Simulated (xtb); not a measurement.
Al$_{2}$Br$_{2}$Cl$_{4}$, singlet, geometry from GFN2-xTB (such geometries of metal compounds can be far from the true shape); GFN1-xTB run with xtb 6.7.1.

xtb was given this input:
```
$ xtb mol.xyz --gfn 1 --acc 1000 --json

# file mol.xyz
8

Al     1.71715213     0.00333849    -0.11548338
Al    -1.68837501    -0.00361759     0.12500865
Br    -0.02291585     1.78139618    -0.45752693
Cl     2.08897660     0.00004350     1.87081272
Cl     2.81622403     0.01114722    -1.80459514
Br    -0.01360795    -1.78373263    -0.45021681
Cl    -1.77749826     0.00983099     2.14378603
Cl    -3.01360150    -0.01850979    -1.39326023
```

It wrote (shortened):

```
   ID    Z sym.   atoms
    1   13 Al     1, 2
    2   35 Br     3, 6
    3   17 Cl     4, 5, 7, 8

           -------------------------------------------------
          |                Calculation Setup                |
           -------------------------------------------------

           -------------------------------------------------
          |                 G F N 1 - x T B                 |
           -------------------------------------------------

          ...................................................
          :                      SETUP                      :
          :.................................................:
          :  # basis functions                  80          :
          :  # atomic orbitals                  72          :
          :  # shells                           24          :
          :  # electrons                        48          :
          :  # halogen bonds                     0          :
          :  max. iterations                   250          :
          :  Hamiltonian                  GFN1-xTB          :
          :  restarted?                      false          :
          :  GBSA solvation                  false          :
          :  PC potential                    false          :
          :  electronic temp.          300.0000000     K    :
          :  accuracy                 1000.0000000          :
          :  -> integral cutoff          0.2000000E+02      :
          :  -> integral neglect         0.1000000E-04      :
          :  -> SCF convergence          0.1000000E-02 Eh   :
          :  -> wf. convergence          0.2000000E-01 e    :
          :  Broyden damping             0.4000000          :
          :  net charge                          0          :
          :  unpaired electrons                  0          :
          ...................................................

 iter      E             dE          RMSdq      gap      omega  full diag
   1    -27.8848174 -0.278848E+02  0.596E+00    4.71       0.0  T
   2    -27.8897281 -0.491066E-02  0.366E+00    4.91       1.0  T
   3    -27.8870367  0.269137E-02  0.489E-01    4.58       1.0  T
   4    -27.8902550 -0.321829E-02  0.965E-02    4.84       1.0  T
   5    -27.8903610 -0.105937E-03  0.916E-03    4.81       3.9  T
   6    -27.8903610 -0.559385E-07  0.152E-03    4.81      23.3  T

   *** convergence criteria satisfied after 6 iterations ***

         :::::::::::::::::::::::::::::::::::::::::::::::::::::
         ::                     SUMMARY                     ::
         :::::::::::::::::::::::::::::::::::::::::::::::::::::
         :: total energy             -27.828596250879 Eh    ::
         :: gradient norm              0.057303475565 Eh/a0 ::
         :: HOMO-LUMO gap              4.806351952853 eV    ::
         ::.................................................::
         :: SCC energy               -27.890361012795 Eh    ::
         :: -> electrostatic           0.008661868864 Eh    ::
         :: repulsion energy           0.069553707077 Eh    ::
         :: dispersion energy         -0.007788945162 Eh    ::
         :: halogen bond corr.         0.000000000000 Eh    ::
         :: add. restraining           0.000000000000 Eh    ::
         :: total charge              -0.000000000000 e     ::
         :::::::::::::::::::::::::::::::::::::::::::::::::::::

           -------------------------------------------------
          |                Property Printout                |
           -------------------------------------------------

    * Orbital Energies and Occupations

         #    Occupation            Energy/Eh            Energy/eV
      -------------------------------------------------------------
         1        2.0000           -0.9457389             -25.7349
       ...           ...                  ...                  ...
        12        2.0000           -0.5121925             -13.9375
        13        2.0000           -0.5061279             -13.7724
        14        2.0000           -0.5049693             -13.7409
        15        2.0000           -0.4999802             -13.6052
        16        2.0000           -0.4957809             -13.4909
        17        2.0000           -0.4910085             -13.3610
        18        2.0000           -0.4839489             -13.1689
        19        2.0000           -0.4830893             -13.1455
        20        2.0000           -0.4739639             -12.8972
        21        2.0000           -0.4694628             -12.7747
        22        2.0000           -0.4659748             -12.6798
        23        2.0000           -0.4658016             -12.6751
        24        2.0000           -0.4583399             -12.4721 (HOMO)
        25                         -0.2817097              -7.6657 (LUMO)
        26                         -0.2757172              -7.5026
        27                         -0.1406207              -3.8265
        28                         -0.1371305              -3.7315
        29                         -0.1327625              -3.6127
        30                         -0.1297989              -3.5320
        31                         -0.1294123              -3.5215
        32                         -0.1180744              -3.2130
        33                         -0.1087773              -2.9600
        34                         -0.1056616              -2.8752
        35                         -0.1015502              -2.7633
       ...                                ...                  ...
        72                          1.1074344              30.1348
      -------------------------------------------------------------
                  HL-Gap            0.1766302 Eh            4.8064 eV
             Fermi-level           -0.3700248 Eh          -10.0689 eV

  Mulliken/CM5 charges         n(s)   n(p)   n(d)
     1Al    0.33652  0.17418   0.905  1.040  0.719
     2Al    0.33650  0.17412   0.905  1.040  0.719
     3Br   -0.07319 -0.00729   1.882  5.217 -0.026
     4Cl   -0.13586 -0.08786   1.859  5.284 -0.008
     5Cl   -0.12735 -0.07888   1.859  5.276 -0.008
     6Br   -0.07321 -0.00731   1.882  5.217 -0.026
     7Cl   -0.13592 -0.08792   1.859  5.284 -0.008
     8Cl   -0.12750 -0.07904   1.859  5.276 -0.008

Wiberg/Mayer (AO) data.
largest (>0.10) Wiberg bond orders for each atom

 ---------------------------------------------------------------------------
     #   Z sym  total        # sym  WBO       # sym  WBO       # sym  WBO
 ---------------------------------------------------------------------------
     1  13 Al   4.015 --     5 Cl   1.302     4 Cl   1.281     6 Br   0.667
                             3 Br   0.666
     2  13 Al   4.015 --     8 Cl   1.302     7 Cl   1.281     3 Br   0.667
                             6 Br   0.666
     3  35 Br   1.492 --     2 Al   0.667     1 Al   0.666
     4  17 Cl   1.428 --     1 Al   1.281
     5  17 Cl   1.441 --     1 Al   1.302
     6  35 Br   1.492 --     1 Al   0.667     2 Al   0.666
     7  17 Cl   1.428 --     2 Al   1.281
     8  17 Cl   1.440 --     2 Al   1.302
 ---------------------------------------------------------------------------

Topologies differ in total number of bonds
Writing topology from bond orders to xtbtopo.mol

 dipole moment from electron density (au)
     X       Y       Z
   0.0055  -0.0010   0.0651  total (Debye):    0.166

           -------------------------------------------------
          | TOTAL ENERGY              -27.828596250879 Eh   |
          | GRADIENT NORM               0.057303475565 Eh/α |
          | HOMO-LUMO GAP               4.806351952853 eV   |
           -------------------------------------------------

normal termination of xtb
```
